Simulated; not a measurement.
Program: an electronic-structure code.

Input:

```yaml
crystal:
  periodic: [false, false, false]
  atoms:
    - { symbol: "N", position_ang: [-0.677508, 1.743239, 0.567684] }
    - { symbol: C, position_ang: [-0.229475, 0.611374, 0.135025] }
    - { symbol: Si, position_ang: [0.235884, -0.853546, 1.274425] }
    - { symbol: B, position_ang: [-0.076852, 0.475812, -1.43015] }
    - { symbol: O, position_ang: [0.392527, -0.715626, -1.885226] }
    - { symbol: H, position_ang: [-0.748692, 1.75267, 1.596821] }
    - { symbol: H, position_ang: [-0.599678, -2.050318, 0.987871] }
    - { symbol: H, position_ang: [1.668103, -1.226125, 1.125713] }
    - { symbol: H, position_ang: [-0.009893, -0.413293, 2.678512] }
    - { symbol: H, position_ang: [-0.356275, 1.366724, -2.180391] }
    - { symbol: H, position_ang: [-0.527508, 1.843239, 0.567684] }
basis:
  gaussian: { orbitals: "6-31G*" }
hamiltonian:
  xc: b3lyp
  dispersion: d4
neb:
  order_check: false
  images: 5
  f_tol: 0.03
  max_iterations: 8
  final_atoms:
    - { symbol: "N", position_ang: [-0.13103736, 1.87238111, 0.55642916] }
    - { symbol: C, position_ang: [-0.04830774, 0.65494363, 0.13170483] }
    - { symbol: Si, position_ang: [0.2290306, -0.85587031, 1.27313768] }
    - { symbol: B, position_ang: [-0.19114551, 0.44965433, -1.42656786] }
    - { symbol: O, position_ang: [-0.10877694, -0.83146952, -1.87163315] }
    - { symbol: H, position_ang: [-0.02825024, 1.92235067, 1.5818846] }
    - { symbol: H, position_ang: [1.48375188, -1.57545382, 0.92718874] }
    - { symbol: H, position_ang: [0.33200355, -0.3395442, 2.66888085] }
    - { symbol: H, position_ang: [-0.90705313, -1.81223397, 1.19169753] }
    - { symbol: H, position_ang: [-0.36247265, 1.36487388, -2.18001975] }
    - { symbol: H, position_ang: [-0.20244347, -0.90663079, -2.83220264] }
  initial_path: idpp
```

Command:

```bash
$ dft run input.yaml --threads 1 --pin off --max-ram 2048MiB --backend cpu --events-out ev --progress --plain --runs-dir out
```

Problem. What happens when this is run, and what is wrong with the input?

Solution. The last atom was typed 0.18 Å from the first. The program accepted the input, but its numbers aren't properties of this system. The calculation hadn't finished when its time ran out.

```
WARN: NEB end point (image 0): max|allowed force component| = 1.954e3 eV/Å (the criterion of neb.relax_end_points is 1.000e-2). That is over neb.f_tol: it is no minimum, so the barrier can be far off. Relax it first
NEB end point (image 6): max|allowed force component| = 9.397e-3 eV/Å (the criterion of neb.relax_end_points is 1.000e-2)
NEB iter   1: max|band force component| = 7.506e0 eV/Å  barrier→ = 0.0000 eV  barrier← = 264.4770 eV  Δτ_max = 0.2000 Å  (406 SCF iters)
NEB iter   2: max|band force component| = 2.755e0 eV/Å  barrier→ = 0.0000 eV  barrier← = 264.4770 eV  Δτ_max = 0.2000 Å  (213 SCF iters)
Error: SIGTERM received: run cancelled behind 240 evaluations of the mean field
```

Time and hardware: the B3LYP-D4/6-31G* path search behind this (11 atoms in its input) was stopped at its time limit after 91 s of wall time on one thread of Intel Xeon Platinum 8488C (Sapphire Rapids). The host was shared with other jobs. The program was a development build.
